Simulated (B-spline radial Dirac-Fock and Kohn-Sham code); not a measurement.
## Scattering functions of Np⁶⁵⁺

System: Np⁶⁵⁺, 1s2 2s2 2p6 3s2 3p6 3d10.

Model: Dirac-Fock orbitals of the configuration average with a finite nucleus. Program: a B-spline atomic structure program. f₀ is the Fourier transform of the spherical electron density, S the Waller-Hartree incoherent function, and s = sin θ/λ. The electron scattering factor follows from the Mott-Bethe formula f_e = 0.023934 Å⁻¹·(Z − f₀)/s².

```tsv
s (Å⁻¹)	f₀	S	f_e (Å)
0	28.000	0.000	–
0.1	27.969	0.026	155.645
0.12	27.955	0.038	108.110
0.14	27.939	0.051	79.447
0.17	27.910	0.075	53.905
0.21	27.864	0.115	35.351
0.25	27.807	0.162	24.965
0.3	27.723	0.233	17.359
0.37	27.579	0.353	11.437
0.44	27.408	0.496	8.109
0.53	27.146	0.714	5.611
0.64	26.767	1.029	3.870
0.78	26.194	1.499	2.628
0.94	25.430	2.123	1.830
1.13	24.389	2.960	1.286
1.36	22.977	4.077	0.906
1.64	21.107	5.527	0.640
1.98	18.744	7.319	0.453
2.39	15.962	9.400	0.323
2.88	12.991	11.647	0.231
3.47	10.151	13.956	0.165
4.19	7.796	16.253	0.116
5.05	6.186	18.423	0.081
```

f₀ starts at the number of electrons, 28, and has fallen to half at s ≈ 2.71 Å⁻¹. The sum of ⟨r²⟩ over the electrons is 0.4211 bohr². For an ion f_e diverges as s goes to zero, because of the net charge.

Values without a named source are computed, but for edge energies of neutral atoms, which are taken from tables.
